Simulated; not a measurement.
Total energies of Cu(IH)(CF3) (C4H4CuF3N2) from the program at PBE0-D4/def2-TZVP, gas phase (1 Eh = 27.2114 eV = 2625.5 kJ/mol). The reference geometry is relaxed at PBE-D4/def2-SVP.

| state | geometry | energy (Eh) |
| --- | --- | --- |
| charge 0 singlet | reference | -2203.81793 |
| charge 1 doublet | reference | -2203.52175 |
| free Cu atom (doublet) | – | -1640.24417 |
| free C atom (triplet) | – | -37.80537 |
| free N atom (quartet) | – | -54.54382 |
| free H atom (doublet) | – | -0.50104 |
| free F atom (doublet) | – | -99.67617 |

Question: Work out the vertical ionisation energy to the doublet.

Answer: E(charge 1 doublet) − E(charge 0 singlet) = -2203.52175 − (-2203.81793) = 0.29618 Eh = 8.06 eV. For comparison, −ε of the highest occupied level is 6.07 eV at this level, 1.99 eV less.

Question: What is the binding energy per atom against free atoms?

Answer: Atoms: 1 × (-1640.24417) + 4 × (-37.80537) + 2 × (-54.54382) + 4 × (-0.50104) + 3 × (-99.67617) = -2201.58596 Eh. Binding: -2201.58596 − (-2203.81793) = 2.23197 Eh = 60.74 eV, or 4.34 eV for each of 14 atoms (no zero-point energy, no counterpoise term).

Of two timed runs behind this (PBE0-D4/def2-TZVP single point; inputs of 14 atoms), the shorter took 21 s of wall time and the longer 30 s, on 4 threads of Arm Neoverse V1. Launch command: `dft run in.yaml --threads 4 --pin off --events-out ev --progress --plain --max-ram 4787MiB`. The hosts were shared, so the times are rough. The program was a development build.
